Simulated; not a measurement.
# Energy profile

The step: C₂H₈BN ([CH3][BH][NH][CH3]) → CH₄BN ([BH][N][CH3]) + CH₄; bonds formed: C2–H5; bonds broken: B1–C2, N3–H5 (atoms numbered as in the saddle structure below).

```tsv
atom	x (Å)	y (Å)	z (Å)
B1	-0.4819	-0.4924	0.2020
C2	0.9300	-1.5306	0.6708
N3	-0.0172	0.6599	-0.2825
C4	-0.6903	1.8158	-0.7885
H5	0.9080	-0.3441	0.1632
H6	-1.4913	-1.0908	0.4401
H7	0.7268	-2.4089	0.0604
H8	0.6973	-1.6991	1.7208
H9	2.0135	-1.3464	0.6113
H10	-0.4187	2.7044	-0.2088
H11	-0.3919	2.0127	-1.8235
H12	-1.7844	1.7195	-0.7653
```

Electronic energies by CCSD(T) at an estimated basis limit (MP2 extrapolated from triple and quadruple zeta, plus CCSD(T) − MP2 in triple zeta), on PBE0-D4/def2-TZVP structures; C2H8BN, closed shell; no counterpoise correction. Program: an electronic-structure code. Basis: def2-TZVPP and def2-QZVPP. Cores are frozen in the correlated methods. Extrapolation: Hartree–Fock as exp(−7.88 √X), correlation as X^−2.97.

**Question.** Give the profile in kcal/mol, counted from the start structure. (Judge from chemistry; the value comes from the calculation.)

**Answer.** Computed:
```tsv
point	kcal/mol
start structure	0.00
saddle	80.77
end structure	28.60
separated: CH4BN (linked as [BH][N][CH3]; B1, N3, C4, H6, H10, H11, H12; singlet) + CH4 (C2, H5, H7, H8, H9; singlet)	29.57
```

T1 diagnostic: at most 0.015. The end structure is not quite a true minimum (one mode of 26i cm⁻¹).

For scale, one of the runs: CCSD(T)/def2-TZVPP, 236 basis functions, launched by `dft run in.yaml --threads 4 --pin off --events-out ev --progress --plain --max-ram 9574MiB`. Time: 28 s of wall clock on 4 CPU threads of an Intel Xeon 6975P-C; the host was shared. Peak host memory: 4.8 GiB.
